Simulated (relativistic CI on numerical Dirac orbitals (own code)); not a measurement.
# Db LXXXIX: computed level list

Calculated at this level of theory: Dirac-Coulomb-Breit CI, separate exchange-only KLI orbitals for each configuration, model QED (radiative potential, 1s self-energy scaled to tabulated hydrogen-like ionisation energies), unscaled Slater integrals (own radial code, finite nucleus).

Configurations in the expansion (outside the closed core [Ne]): 3s²3p⁵, 3s²3p⁴3d, 3s3p⁶, 3s3p⁵3d, 3s3p⁴3d², 3p⁶3d, 3s²3p⁴4s, 3s²3p³3d4p, 3s²3p⁴4p, 3s3p⁴3d4s, 3p⁶4s, 3s²3p⁴4d, 3s²3p³3d4s, 3s²3p²3d²4s, 3s3p³3d²4s, 3s²3p²3d4s², 3s²3p²3d4s4p, 3s²3p²3d4s4d. Double excitations out of closed p, d and f shells are left out; levels of such configurations are missing from the list, as are those of other unlisted configurations, and high levels can miss mixing partners.

The lowest level is 3s²3p⁵ ²P°3/2, with 100 % of that term; Hund's rules for 3s²3p⁵ give ²P° with J = 3/2, in agreement.

```tsv
No.	Configuration	Term	J	E (10³ cm⁻¹)	%	Next component (%)	Landé g	jj configuration (%)
1	3s²3p⁵	²P°	3/2	0.0	100		1.304	3p3/2^3 (100)
2	3s²3p⁴3d	²D	3/2	2975.1	34	33 ⁴D	1.159	3p3/2^2 3d3/2 (100)
3	3s²3p⁴3d	⁴D	5/2	3062.8	31	29 ²F	1.123	3p3/2^2 3d3/2 (99)
4	3s²3p⁴3d	²F	7/2	3073.9	38	30 ²G	1.078	3p3/2^2 3d3/2 (100)
5	3s²3p⁴3d	⁴P	1/2	3074.8	53	24 ²P	1.792	3p3/2^2 3d3/2 (100)
6	3s²3p⁴3d	²D	3/2	3356.5	66	18 ⁴F	0.806	3p3/2^2 3d3/2 (100)
7	3s²3p⁴3d	²F	7/2	6185.5	49	41 ⁴D	1.228	3p3/2^2 3d5/2 (100)
8	3s²3p⁴3d	⁴F	9/2	6203.5	67	33 ²G	1.232	3p3/2^2 3d5/2 (100)
9	3s²3p⁴3d	²P	1/2	6335.6	64	21 ²S	1.052	3p3/2^2 3d5/2 (100)
10	3s²3p⁴3d	²D	5/2	6588.1	55	22 ⁴P	1.189	3p3/2^2 3d5/2 (100)
11	3s²3p⁴3d	²P	3/2	6682.6	45	33 ²D	1.190	3p3/2^2 3d5/2 (100)
12	3s²3p⁴3d	²D	5/2	6738.7	65	19 ⁴D	1.188	3p3/2^2 3d5/2 (99)
13	3s²3p⁵	²P°	1/2	16525.0	100		0.621	3p1/2 3p3/2^4 (100)
14	3s3p⁶	²S	1/2	19182.4	53	18 3s²3p⁴3d ⁴D	1.458	3s (53)
15	3s²3p⁴3d	⁴D	1/2	19379.6	62	18 3s3p⁶ ²S	0.634	3p1/2 3p3/2^3 3d3/2 (81)
16	3s²3p⁴3d	⁴F	3/2	19471.3	37	29 ⁴D	0.872	3p1/2 3p3/2^3 3d3/2 (99)
17	3s²3p⁴3d	⁴F	5/2	19545.3	51	37 ²F	0.957	3p1/2 3p3/2^3 3d3/2 (100)
18	3s²3p⁴3d	²G	7/2	19547.7	60	25 ²F	0.978	3p1/2 3p3/2^3 3d3/2 (100)
19	3s²3p⁴3d	²D	5/2	19988.6	41	32 ²F	1.097	3p1/2 3p3/2^3 3d3/2 (100)
20	3s²3p⁴3d	²D	3/2	20043.7	34	34 ²P	1.179	3p1/2 3p3/2^3 3d3/2 (99)
21	3s²3p⁴3d	²P	1/2	20227.2	31	28 3s3p⁶ ²S	1.703	3p1/2 3p3/2^3 3d3/2 (72)
22	3s3p⁵3d	⁴P°	1/2	22257.9	87	10 ⁴D°	2.292	3s 3p3/2^3 3d3/2 (100)
23	3s3p⁵3d	⁴P°	3/2	22399.9	45	40 ⁴D°	1.355	3s 3p3/2^3 3d3/2 (99)
24	3s3p⁵3d	²F°	7/2	22469.2	49	43 ⁴F°	1.173	3s 3p3/2^3 3d3/2 (100)
25	3s3p⁵3d	⁴D°	5/2	22469.2	40	28 ⁴F°	1.184	3s 3p3/2^3 3d3/2 (100)
26	3s²3p⁴3d	⁴D	7/2	22605.8	47	37 ⁴F	1.285	3p1/2 3p3/2^3 3d5/2 (100)
27	3s²3p⁴3d	²P	3/2	22724.8	50	21 ⁴P	1.287	3p1/2 3p3/2^3 3d5/2 (100)
28	3s²3p⁴3d	²G	9/2	22754.5	67	33 ⁴F	1.154	3p1/2 3p3/2^3 3d5/2 (100)
29	3s²3p⁴3d	²F	5/2	22774.2	45	18 ²D	1.098	3p1/2 3p3/2^3 3d5/2 (100)
30	3s²3p⁴3d	²D	5/2	22851.8	49	35 ⁴P	1.264	3p1/2 3p3/2^3 3d5/2 (100)
31	3s3p⁵3d	²P°	1/2	22893.3	70	29 ⁴D°	0.454	3s 3p3/2^3 3d3/2 (100)
32	3s3p⁵3d	²F°	5/2	22902.6	63	17 ²D°	0.954	3s 3p3/2^3 3d3/2 (100)
33	3s²3p⁴3d	²F	7/2	22947.6	73	16 ⁴F	1.127	3p1/2 3p3/2^3 3d5/2 (100)
34	3s3p⁵3d	²D°	3/2	22953.6	57	15 ⁴F°	0.882	3s 3p3/2^3 3d3/2 (100)
35	3s²3p⁴3d	²D	3/2	23273.5	61	20 ²P	0.899	3p1/2 3p3/2^3 3d5/2 (99)
36	3s²3p⁴3d	²P	1/2	23338.7	58	36 ²S	1.178	3p1/2 3p3/2^3 3d5/2 (98)
37	3s3p⁴3d²	⁶D	1/2	25165.1	42	33 ⁴P	2.424	3s 3p3/2^2 3d3/2^2 (99)
38	3s3p⁴3d²	⁶D	3/2	25260.4	29	20 ⁴D	1.360	3s 3p3/2^2 3d3/2^2 (99)
39	3s3p⁴3d²	⁴F	5/2	25300.2	20	19 ⁶F	1.195	3s 3p3/2^2 3d3/2^2 (99)
40	3s3p⁴3d²	⁴F	7/2	25310.9	21	17 ⁴G	1.165	3s 3p3/2^2 3d3/2^2 (99)
41	3s3p⁴3d²	²G	9/2	25408.0	23	23 ⁴F	1.153	3s 3p3/2^2 3d3/2^2 (99)
42	3s3p⁵3d	⁴F°	9/2	25481.5	100		1.304	3s 3p3/2^3 3d5/2 (100)
43	3s3p⁴3d²	⁴P	5/2	25632.9	31	19 ²D	1.419	3s 3p3/2^2 3d3/2^2 (99)
44	3s3p⁵3d	²D°	5/2	25687.1	45	38 ⁴P°	1.319	3s 3p3/2^3 3d5/2 (100)
45	3s3p⁵3d	⁴D°	7/2	25735.6	61	32 ²F°	1.294	3s 3p3/2^3 3d5/2 (100)
46	3s3p⁴3d²	⁴F	3/2	25742.6	58	22 ²D	0.526	3s 3p3/2^2 3d3/2^2 (99)
47	3s3p⁴3d²	⁴D	1/2	25882.3	46	31 ²P	0.483	3s 3p3/2^2 3d3/2^2 (99)
48	3s3p⁵3d	²D°	3/2	25882.6	50	33 ²P°	1.069	3s 3p3/2^3 3d5/2 (100)
49	3s3p⁴3d²	⁴F	5/2	25919.0	24	23 ²F	1.068	3s 3p3/2^2 3d3/2^2 (99)
50	3s3p⁴3d²	²G	7/2	25925.1	32	20 ²F	0.949	3s 3p3/2^2 3d3/2^2 (100)
51	3s3p⁴3d²	²F	5/2	25936.8	29	19 ⁴F	0.945	3s 3p3/2^2 3d3/2^2 (99)
52	3s3p⁴3d²	⁴F	3/2	25969.4	29	25 ²D	0.855	3s 3p3/2^2 3d3/2^2 (99)
53	3s3p⁵3d	²F°	7/2	26102.7	73	17 ⁴F°	1.161	3s 3p3/2^3 3d5/2 (100)
54	3s3p⁵3d	²D°	5/2	26227.7	59	25 ²F°	1.118	3s 3p3/2^3 3d5/2 (100)
55	3s3p⁴3d²	⁴P	1/2	26242.2	40	23 ²S	1.888	3s 3p3/2^2 3d3/2^2 (99)
56	3s3p⁵3d	²P°	1/2	26250.6	78	14 ⁴D°	0.714	3s 3p3/2^3 3d5/2 (100)
57	3s3p⁴3d²	²D	3/2	26281.1	25	25 ²P	1.161	3s 3p3/2^2 3d3/2^2 (99)
58	3s3p⁵3d	²P°	3/2	26421.3	67	13 ⁴P°	1.289	3s 3p3/2^3 3d5/2 (99)
59	3s3p⁴3d²	⁶F	9/2	28330.2	30	19 ⁴G	1.284	3s 3p3/2^2 3d3/2 3d5/2 (100)
60	3s3p⁴3d²	⁶G	11/2	28366.1	38	27 ⁴G	1.242	3s 3p3/2^2 3d3/2 3d5/2 (99)
61	3s3p⁴3d²	⁶F	7/2	28415.6	22	20 ⁴D	1.327	3s 3p3/2^2 3d3/2 3d5/2 (99)
62	3s3p⁴3d²	⁴P	5/2	28452.0	24	19 ⁴D	1.514	3s 3p3/2^2 3d3/2 3d5/2 (100)
63	3s3p⁴3d²	⁶D	7/2	28485.3	31	22 ⁶P	1.447	3s 3p3/2^2 3d3/2 3d5/2 (100)
64	3s3p⁴3d²	⁶D	9/2	28509.7	30	26 ⁴F	1.271	3s 3p3/2^2 3d3/2 3d5/2 (100)
65	3s3p⁴3d²	⁴H	13/2	28566.6	58	24 ²I	1.190	3s 3p3/2^2 3d3/2 3d5/2 (100)
66	3s3p⁴3d²	⁴G	11/2	28582.0	45	23 ²H	1.174	3s 3p3/2^2 3d3/2 3d5/2 (100)
67	3s3p⁴3d²	⁴F	3/2	28730.9	40	32 ²D	0.815	3s 3p3/2^2 3d3/2 3d5/2 (99)
68	3s3p⁴3d²	⁴D	1/2	28739.8	65	17 ²P	0.215	3s 3p3/2^2 3d3/2 3d5/2 (100)
69	3s3p⁴3d²	⁴F	5/2	28826.6	21	20 ²F	1.196	3s 3p3/2^2 3d3/2 3d5/2 (99)
70	3s3p⁴3d²	⁴D	3/2	28873.9	33	20 ²D	1.079	3s 3p3/2^2 3d3/2 3d5/2 (99)
```

Energies count from the lowest computed level; ° marks odd parity. Filled j subshells are mostly left out of the jj labels.

The mean weight of the leading LS term, summed over parents, in these 70 levels is 49 %, and that of the leading jj configuration (from the same eigenvectors) 98 %, so jj coupling describes them better and the LS labels are nominal.

At this charge energies of transitions that change n are usually good to better than 1 %, and those within a shell (Δn = 0) to a few per cent.

LS names give the leading component of a level, which can be under half, so a name can repeat, a term be missing and a line seem to break the LS rules.

The run behind this needed 1.2 s of wall time on one thread of Arm Neoverse V2. The host was shared, so the time is rough.
